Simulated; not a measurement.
Species: GaF$_{3}$, charge 0, singlet. GaF3 (SMILES [F][Ga]([F])[F]).
B3LYP-D3(BJ)/def2-TZVP minimum from the program:
```xyz
4

Ga     0.0000     0.0000     0.0000
F     -1.4753    -0.9106     0.0081
F      0.0167     1.6178    -0.6231
F      1.4586    -0.7072     0.6150
```
Charge 0, spin multiplicity 1.

Property: atomisation energy (electronic, to ground-state atoms), in kJ/mol. Radicals and triplets start from unrestricted determinants; spin-orbit coupling is neglected. Correlated methods leave the cores frozen (noble-gas shells, and filled d and f shells in the p block). No relativity. CBS(X,Y): correlation extrapolated as X^-3, Hartree-Fock from the larger set (Q,5: extrapolated as (X+1)exp(-9√X)). A bracket is a step between two methods taken in the basis named. Double hybrids freeze cores in their MP2 part. Where a partner has so few electrons that a lower coupled-cluster level is exact, that level stands in.

CCSD(T)/CBS(cc-pVQZ,cc-pV5Z) + [CCSDT(Q) - CCSD(T)]/cc-pVDZ gives 1470.6 kJ/mol.

What does PBE/def2-TZVPD give here, and how do the other levels compare?

PBE gives 1433.9 kJ/mol, 36.7 kJ/mol below it. Differences of the others: r2SCAN/def2-TZVPD -54.9; B3LYP/def2-TZVPD -110.1; PBE0/def2-TZVPD -101.8; wB97M-V/def2-TZVPD -78.0; B2PLYP/def2-TZVPD -64.1; CCSD(T)/CBS(cc-pVQZ,cc-pV5Z) -3.9 kJ/mol. Nearer than PBE: CCSD(T)/CBS(cc-pVQZ,cc-pV5Z).
